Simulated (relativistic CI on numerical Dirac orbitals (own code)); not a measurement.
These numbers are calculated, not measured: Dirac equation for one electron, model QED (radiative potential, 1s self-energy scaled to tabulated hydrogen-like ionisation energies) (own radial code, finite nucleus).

Configuration list: 1s, 2s, 2p, 3s, 3p, 3d, 4s, 4p, 4d, 4f, 5s, 5p, 5d, 5f, 5g, 6s, 6p, 6d. Levels of other configurations are missing.

Outline of the computed level scheme of Bh CVII. Lowest level of each configuration: 1s 2S_1/2 at 0 eV; 2p 2P°_1/2 at 139974 eV; 2s 2S_1/2 at 140213 eV; 3p 2P°_1/2 at 169137 eV; 3s 2S_1/2 at 169207 eV; 3d 2D_3/2 at 172061 eV; 4p 2P°_1/2 at 178879 eV; 4s 2S_1/2 at 178907 eV; 4d 2D_3/2 at 180088 eV.

Some strong electric-dipole decays among the lowest 14 levels: 2p 2P°_1/2 → 1s 2S_1/2 (8.7e+16 s⁻¹); 2p 2P°_3/2 → 1s 2S_1/2 (6.7e+16 s⁻¹); 3p 2P°_3/2 → 1s 2S_1/2 (2.0e+16 s⁻¹); 3p 2P°_1/2 → 1s 2S_1/2 (1.7e+16 s⁻¹); 3d 2D_3/2 → 2p 2P°_1/2 (8.9e+15 s⁻¹); 4p 2P°_3/2 → 1s 2S_1/2 (8.2e+15 s⁻¹); 3d 2D_5/2 → 2p 2P°_3/2 (8.2e+15 s⁻¹); 4p 2P°_1/2 → 1s 2S_1/2 (6.1e+15 s⁻¹).

Run time: a run of the calculation behind this took 1.6 s (wall time) on one thread (processor not recorded).
